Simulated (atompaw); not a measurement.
## Pseudopotential generation for californium (Cf): PAW (atompaw), PBE, scalar-relativistic.

Cf, PAW, made with atompaw 4.2.0.5 (PBE, scalar-relativistic). Core [Xe] 4f14, reference 5d10 5f10 6s2 6p6 6d0 7s2 7p0. Waves: 6s (bound): rc 1.95 bohr; 7s (bound): rc 2.65 bohr; 6p (bound): rc 2.30 bohr; 7p (bound, empty): rc 2.65 bohr; 5d (bound): rc 1.45 bohr; 6d (bound, empty): rc 2.65 bohr; 5f (bound): rc 1.40 bohr; 5f channel at 3.5 Ry: rc 2.65 bohr. Local part: bessel scheme, radius 2.25 bohr. Core correction: smooth core density matched at 1.90 bohr. Augmentation charge: besselshape compensation charge, radius 2.10 bohr; PAW radius 2.65 bohr; waves and projectors: custom rrkj gramschmidtortho.

All-electron outer shells of the reference configuration (PBE, scalar-relativistic, ld1.x):

```
shell  level (eV)  outermost node (bohr)  outermost maximum (bohr)
   5s     -402.48                   0.34                      0.56
   5p     -262.20                   0.37                      0.63
   5d     -126.44                   0.39                      0.71
   6s      -56.30                   0.69                      1.18
   6p      -24.14                   0.79                      1.44
   5f       -4.06                   0.38                      0.87
   7s       -3.97                   1.56                      3.29
   7p       -0.87                   2.05                      5.09
   6d       -0.76                   0.95                      2.44
```

(1) Estimate the cutoffs (Ry, on a coarse ladder) from which the occupation-weighted sum of valence levels, in a spherical-Bessel basis at the reference potential, stays within 10 and 1 mRy of its value at 400 Ry.

(2) What does a ghost test show?

(3) Is the overlap operator S = 1 + Σ q|β⟩⟨β| positive definite (Bessel basis up to 400 Ry)?

(4) Which valence shell sets the plane-wave cutoff?

Results:

(1) 100 Ry and 160 Ry.

(2) No extra level below or beside the all-electron valence levels (s, p, d, f tested).

(3) Yes: its lowest eigenvalue is 0.09 (s channel).

(4) 5f: its level needs 100 Ry to come within 1 mRy, against 80 Ry for 5d.

Time and hardware: the atompaw run behind this took 13 s of wall time on one thread (processor not recorded).
